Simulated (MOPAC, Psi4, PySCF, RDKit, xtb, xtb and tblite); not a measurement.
Internal rotation in SMILES CO/C=C\[Si](C)(C)C (C6H14OSi). Scanned: dihedral C1–O2–C3–C4; all other coordinates were relaxed at GFN2-xTB. Points at φ and −φ are mirror images.

Geometry of the scan point at -150° (Å):
```
22

C     -3.3950    -0.0863     0.1108
O     -1.9924    -0.0133     0.0536
C     -1.4264     0.9940     0.7749
C     -0.2860     1.5620     0.4055
Si     0.6308     1.0640    -1.1700
C     -0.4956     1.3181    -2.6909
C      2.1630     2.1937    -1.3225
C      1.1818    -0.7602    -1.0763
H     -3.6813    -1.0158    -0.3790
H     -3.8564     0.7573    -0.4147
H     -3.7537    -0.0962     1.1469
H     -1.9789     1.2852     1.6683
H      0.1277     2.3096     1.0641
H     -0.8394     2.3458    -2.7635
H      0.0254     1.0794    -3.6134
H     -1.3707     0.6798    -2.6311
H      1.8815     3.2407    -1.3790
H      2.8270     2.0781    -0.4715
H      2.7339     1.9606    -2.2157
H      0.3253    -1.4055    -0.9118
H      1.8784    -0.9223    -0.2591
H      1.6690    -1.0783    -1.9933
```

Computed with: GFN2-xTB (xtb and tblite); MMFF94 // GFN2-xTB (RDKit); PBE0/def2-SVP // GFN2-xTB (Psi4); PBE0-D3(BJ)/def2-SVP // GFN2-xTB (Psi4); PBE/def2-SVP // GFN2-xTB (Psi4); PBE-D3(BJ)/def2-SVP // GFN2-xTB (Psi4); UFF // GFN2-xTB (RDKit); PM3, restricted, heats of formation // GFN2-xTB (MOPAC); PM7, restricted, heats of formation // GFN2-xTB (MOPAC); GFN1-xTB // GFN2-xTB (xtb); RKS-B3LYP/6-31G* = restricted B3LYP/6-31G*, spherical d, density fitting // GFN2-xTB in PySCF; RKS-M06-2X/6-31G* = restricted M06-2X/6-31G*, spherical d, density fitting // GFN2-xTB in PySCF; RKS-LDA (SVWN5)/6-31G* = PySCF with restricted LDA (SVWN5)/6-31G*, spherical d, density fitting // GFN2-xTB; RKS-B3LYP/LANL2DZ = PySCF 2.14.0 with restricted B3LYP/LANL2DZ, with its core potentials past Ne // GFN2-xTB.

Least-squares fit of E(φ) = a0 + Σ (a_n cos nφ + b_n sin nφ), n = 1 to 4, to the 12 scan points, in kJ/mol above the lowest point of each profile (levels whose profile four harmonics don't fit are not listed):

```json
[
 {"method": "GFN2-xTB", "a0": "11.66", "a1": "5.71", "b1": "0.00", "a2": "-9.29", "b2": "0.00", "a3": "-3.04", "b3": "0.00", "a4": "0.62", "b4": "0.00", "rms of fit": "0.30"},
 {"method": "MMFF94", "a0": "19.55", "a1": "19.30", "b1": "0.00", "a2": "-3.13", "b2": "0.00", "a3": "-4.11", "b3": "0.00", "a4": "-0.26", "b4": "0.00", "rms of fit": "1.77"},
 {"method": "PBE0/def2-SVP", "a0": "16.27", "a1": "11.33", "b1": "0.00", "a2": "-8.94", "b2": "0.00", "a3": "-3.77", "b3": "0.00", "a4": "0.74", "b4": "0.00", "rms of fit": "0.71"},
 {"method": "PBE0-D3(BJ)/def2-SVP", "a0": "14.04", "a1": "9.59", "b1": "0.00", "a2": "-8.49", "b2": "0.00", "a3": "-3.80", "b3": "0.00", "a4": "0.79", "b4": "0.00", "rms of fit": "0.68"},
 {"method": "PBE/def2-SVP", "a0": "16.61", "a1": "10.61", "b1": "0.00", "a2": "-10.08", "b2": "0.00", "a3": "-3.68", "b3": "0.00", "a4": "0.91", "b4": "0.00", "rms of fit": "0.65"},
 {"method": "PBE-D3(BJ)/def2-SVP", "a0": "14.19", "a1": "8.67", "b1": "0.00", "a2": "-9.63", "b2": "0.00", "a3": "-3.71", "b3": "0.00", "a4": "0.97", "b4": "0.00", "rms of fit": "0.62"},
 {"method": "UFF", "a0": "47.93", "a1": "42.02", "b1": "0.00", "a2": "-2.60", "b2": "0.00", "a3": "2.52", "b3": "0.00", "a4": "0.21", "b4": "0.00", "rms of fit": "1.14"},
 {"method": "PM3", "a0": "5.15", "a1": "-0.52", "b1": "0.00", "a2": "-4.60", "b2": "0.00", "a3": "-0.34", "b3": "0.00", "a4": "0.45", "b4": "0.00", "rms of fit": "0.24"},
 {"method": "PM7", "a0": "12.68", "a1": "10.51", "b1": "0.00", "a2": "-3.32", "b2": "0.00", "a3": "-1.18", "b3": "0.00", "a4": "0.39", "b4": "0.00", "rms of fit": "0.54"},
 {"method": "GFN1-xTB", "a0": "13.02", "a1": "6.72", "b1": "0.00", "a2": "-9.56", "b2": "0.00", "a3": "-2.93", "b3": "0.00", "a4": "0.76", "b4": "0.00", "rms of fit": "0.67"},
 {"method": "RKS-B3LYP/6-31G*", "a0": "15.81", "a1": "12.13", "b1": "0.00", "a2": "-7.45", "b2": "0.00", "a3": "-3.52", "b3": "0.00", "a4": "0.66", "b4": "0.00", "rms of fit": "0.68"},
 {"method": "RKS-M06-2X/6-31G*", "a0": "11.36", "a1": "8.57", "b1": "0.00", "a2": "-6.51", "b2": "0.00", "a3": "-3.66", "b3": "0.00", "a4": "0.77", "b4": "0.00", "rms of fit": "0.56"},
 {"method": "RKS-LDA (SVWN5)/6-31G*", "a0": "11.89", "a1": "6.11", "b1": "0.00", "a2": "-10.28", "b2": "0.00", "a3": "-4.09", "b3": "0.00", "a4": "0.93", "b4": "0.00", "rms of fit": "0.56"},
 {"method": "RKS-B3LYP/LANL2DZ", "a0": "13.81", "a1": "8.92", "b1": "0.00", "a2": "-7.92", "b2": "0.00", "a3": "-2.64", "b3": "0.00", "a4": "0.77", "b4": "0.00", "rms of fit": "0.46"}
]
```

MMFF94 has few fitted parameters for silicon.
